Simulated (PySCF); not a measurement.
A calculated (r2SCAN, PySCF 2.14, cc-pVDZ-X2C, the spin-free X2C one-electron Hamiltonian (Gaussian nucleus)) atom or ion has these occupied shells.

```tsv
shell	electrons	orbital energy (eV)	rms radius, mean of both spins (bohr)
1s α	1	-115479.3	0.0153
1s β	1	-115479.3	0.0153
2s α	1	-21620.5	0.0619
2s β	1	-21620.5	0.0619
2p α	3	-18122.4	0.0583
2p β	3	-18122.4	0.0583
3s α	1	-5476.7	0.158
3s β	1	-5476.2	0.158
3p α	3	-4496.4	0.163
3p β	3	-4495.9	0.163
3d α	5	-3577.0	0.150
3d β	5	-3576.7	0.150
4s α	1	-1405.5	0.340
4s β	1	-1405.3	0.340
4p α	3	-1081.6	0.366
4p β	3	-1081.4	0.366
4d α	5	-734.67	0.384
4d β	5	-734.46	0.384
4f α	7	-376.54	0.384
4f β	7	-376.14	0.384
5s α	1	-314.63	0.709
5s β	1	-313.37	0.709
5p α	3	-214.43	0.795
5p β	3	-212.66	0.795
5d α	5	-103.09	0.946
5d β	5	-100.69	0.946
6s α	1	-52.429	1.59
6s β	1	-50.154	1.59
6p α	3	-28.501	1.96
6p β	3	-26.706	1.96
7s α	1	-9.101	4.16
5f α	4	-7.701	1.75
```

Q: Name the element and its charge.

A: U⁺ (uranium, charge +1), in [Rn] 5f4 7s1, one real determinant (an excited configuration).
